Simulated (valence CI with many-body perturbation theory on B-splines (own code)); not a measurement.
# E1 transitions of Cm⁹⁰⁺

Computed by relativistic CI+MBPT: four valence electrons over a frozen Dirac-Fock core [He], a basis of 11 s, 11 p, 9 d, 7 f, 5 g, 2 h, 1 i functions for each j, with the one-electron correlation potential Σ1 (screened to all orders), the two-electron term Σ2, the three-electron term Σ3, Breit, model QED; selected single and double excitations, second order for the rest (own B-spline code, finite nucleus).

No measured spectrum was set against this ion. As an estimate, large intervals hold to a few tenths of a per cent, small ones and those within an open d or f shell to about a per cent. Among the levels kept, up to 270 cm⁻¹ of a level comes from second order outside the variational space, and about a tenth of that is noise between levels of different J, which matters for small intervals.

Lines 1 to 50 of 180 in falling wavelength, among levels below 26807 eV, chosen from the strongest by gf and those to the six lowest levels. Wavelengths and rates use the calculated energies. Electric multipoles are in the length gauge, E1 and E2 with the static RPA response of the core. Weak lines are less certain than strong ones. Lines between different terms over intervals too small for the method are left out, as are lines whose strength nearly cancels. The highest levels of a list are the least certain.

Levels are named by their leading jj configuration (3d3/2^4 stands for four electrons in 3d with j = 3/2), which in mixed levels can hold well under half, so a name can repeat and another be missing. Letters in brackets count levels of one name in rising energy.

```csv
λ vac (Å),Upper,Lower,A (s⁻¹),S (a.u.) with core polarisation,S without
33.66,(2s 2p1/2 2p3/2^2) J=2 [a],(2s^2 2p3/2^2) J=2,5.26e+09,4.95e-04,4.96e-04
29.97,(2s 2p1/2 2p3/2^2) J=3,(2s^2 2p3/2^2) J=2,2.55e+10,2.37e-03,2.38e-03
29.20,(2s 2p1/2^2 3d5/2) J=3,(2s^2 2p1/2 3d5/2) J=2,2.99e+11,2.57e-02,2.57e-02
27.52,(2s^2 2p1/2 3d5/2) J=3,(2s^2 2p1/2 3p3/2) J=2,4.42e+11,3.18e-02,3.18e-02
27.47,(2s 2p1/2^2 3d5/2) J=2,(2s 2p1/2^2 3p3/2) J=1,4.15e+11,2.12e-02,2.12e-02
26.94,(2s 2p1/2^2 2p3/2) J=2,(2s^2 2p1/2 2p3/2) J=2,3.04e+10,1.47e-03,1.47e-03
26.84,(2s^2 2p1/2 3d5/2) J=2,(2s^2 2p1/2 3p3/2) J=1,3.63e+11,1.73e-02,1.73e-02
26.07,(2s 2p1/2^2 2p3/2) J=2,(2s^2 2p1/2 2p3/2) J=1,3.52e+10,1.54e-03,1.54e-03
22.39,(2s 2p1/2 2p3/2^2) J=1 [a],(2s^2 2p3/2^2) J=2,5.74e+10,9.55e-04,9.56e-04
22.26,(2s 2p1/2 2p3/2^2) J=2 [b],(2s^2 2p3/2^2) J=2,4.25e+10,1.16e-03,1.16e-03
21.08,(2s 2p1/2^2 2p3/2) J=1,(2s^2 2p1/2 2p3/2) J=2,1.08e+11,1.50e-03,1.50e-03
20.54,(2s 2p1/2^2 2p3/2) J=1,(2s^2 2p1/2 2p3/2) J=1,2.31e+10,2.96e-04,2.97e-04
8.104,(2s^2 2p1/2 3d3/2) J=1,(2s^2 2p1/2 3p1/2) J=0,8.99e+12,7.08e-03,7.08e-03
7.934,(2s 2p1/2 2p3/2 3p3/2) J=2,(2s 2p1/2 2p3/2 3s) J=2 [b],3.03e+12,3.73e-03,3.73e-03
7.925,(2s^2 2p3/2 3d3/2) J=2,(2s^2 2p3/2 3p1/2) J=1,7.23e+12,8.88e-03,8.88e-03
7.924,(2s^2 2p3/2 3d3/2) J=2,(2s^2 2p3/2 3p1/2) J=2,7.11e+12,8.73e-03,8.73e-03
7.906,(2s 2p1/2^2 3d3/2) J=1,(2s 2p1/2^2 3p1/2) J=0,9.95e+12,7.28e-03,7.28e-03
7.889,(2s 2p1/2^2 3d3/2) J=1,(2s 2p1/2^2 3p1/2) J=1,5.11e+12,3.72e-03,3.72e-03
7.876,(2s^2 2p3/2 3d3/2) J=3,(2s^2 2p3/2 3p1/2) J=2,1.47e+13,2.48e-02,2.48e-02
7.865,(2s 2p1/2^2 3d3/2) J=2,(2s 2p1/2^2 3p1/2) J=1,1.48e+13,1.78e-02,1.78e-02
7.858,(2s 2p1/2^2 3p3/2) J=1,(2s 2p1/2^2 3s) J=0,1.43e+13,1.03e-02,1.03e-02
7.842,(2s 2p1/2 2p3/2 3p3/2) J=1,(2s 2p1/2 2p3/2 3s) J=1 [a],1.68e+13,1.20e-02,1.20e-02
7.838,(2s^2 2p3/2 3d3/2) J=1,(2s^2 2p3/2 3p1/2) J=1,1.21e+13,8.61e-03,8.61e-03
7.837,(2s^2 2p1/2 3d3/2) J=2,(2s^2 2p1/2 3p1/2) J=1,1.50e+13,1.78e-02,1.78e-02
7.785,(2s^2 2p3/2 3d3/2) J=0,(2s^2 2p3/2 3p1/2) J=1,1.49e+13,3.46e-03,3.46e-03
7.778,(2s^2 2p3/2 3p3/2) J=1,(2s^2 2p3/2 3s) J=1,1.83e+13,1.28e-02,1.28e-02
7.739,(2s 2p1/2 2p3/2 3p3/2) J=2,(2s 2p1/2 2p3/2 3s) J=1 [a],9.38e+12,1.07e-02,1.07e-02
7.722,(2s^2 2p3/2 3p3/2) J=3,(2s^2 2p3/2 3s) J=2,2.27e+13,3.62e-02,3.62e-02
7.720,(2s 2p1/2 2p3/2 3p3/2) J=4,(2s 2p1/2 2p3/2 3s) J=3,2.22e+13,4.54e-02,4.54e-02
7.708,(2s 2p1/2 2p3/2 3p3/2) J=3,(2s 2p1/2 2p3/2 3s) J=2 [a],2.25e+13,3.56e-02,3.56e-02
7.696,(2s^2 2p1/2 3d3/2) J=1,(2s^2 2p1/2 3p1/2) J=1,5.54e+12,3.74e-03,3.74e-03
7.686,(2s 2p1/2^2 3p3/2) J=2,(2s 2p1/2^2 3s) J=1,1.21e+13,1.35e-02,1.35e-02
7.639,(2s^2 2p1/2 3p3/2) J=2,(2s^2 2p1/2 3s) J=1,2.34e+13,2.58e-02,2.58e-02
7.631,(2s^2 2p1/2 3p3/2) J=1,(2s^2 2p1/2 3s) J=1,8.04e+12,5.29e-03,5.29e-03
7.615,(2s^2 2p1/2 3p3/2) J=1,(2s^2 2p1/2 3s) J=0,1.60e+13,1.04e-02,1.04e-02
7.572,(2s^2 2p3/2 3p3/2) J=2,(2s^2 2p3/2 3s) J=1,1.24e+13,1.32e-02,1.32e-02
7.566,(2s 2p1/2^2 3p3/2) J=1,(2s 2p1/2^2 3s) J=1,8.26e+12,5.30e-03,5.30e-03
7.543,(2s^2 2p1/2 3d5/2) J=2,(2s 2p1/2^2 3s) J=1,1.16e+13,1.23e-02,1.23e-02
7.538,(2s 2p1/2 2p3/2 3p3/2) J=2,(2s 2p1/2 2p3/2 3s) J=2 [a],9.17e+12,9.69e-03,9.69e-03
7.511,(2s^2 2p3/2 3p3/2) J=2,(2s^2 2p3/2 3s) J=2,1.23e+13,1.29e-02,1.29e-02
7.394,(2s^2 2p3/2 3p3/2) J=0,(2s^2 2p3/2 3s) J=1,2.62e+13,5.23e-03,5.23e-03
2.814,(2s^2 2p3/2^2) J=2,(2s 2p1/2^2 2p3/2) J=1,5.80e+11,3.19e-05,3.19e-05
2.756,(2s^2 2p3/2^2) J=0,(2s 2p1/2^2 2p3/2) J=1,1.27e+12,1.31e-05,1.31e-05
2.735,(2s^2 2p3/2^2) J=2,(2s 2p1/2^2 2p3/2) J=2,6.25e+11,3.16e-05,3.16e-05
2.432,(2s^2 2p1/2 4p1/2) J=1,(2s^2 2p1/2 3d3/2) J=2,7.80e+13,1.66e-03,1.66e-03
2.417,(2s^2 2p1/2 4s) J=0,(2s^2 2p1/2 3p3/2) J=1,2.55e+14,1.78e-03,1.78e-03
2.415,(2s^2 2p1/2 4s) J=1,(2s^2 2p1/2 3p3/2) J=2,2.14e+14,4.45e-03,4.45e-03
2.312,(2s 2p1/2 2p3/2^2) J=2 [a],(2s^2 2p1/2 2p3/2) J=2,6.09e+11,1.86e-05,1.86e-05
2.306,(2s 2p1/2 2p3/2^2) J=2 [a],(2s^2 2p1/2 2p3/2) J=1,4.69e+13,1.42e-03,1.42e-03
2.293,(2s 2p1/2 2p3/2^2) J=3,(2s^2 2p1/2 2p3/2) J=2,4.54e+13,1.89e-03,1.89e-03
```

Cost: the calculation behind this took 2.9 min on one thread of AMD EPYC 7R43 (Zen 3). The host was shared with other jobs, which can slow a run.
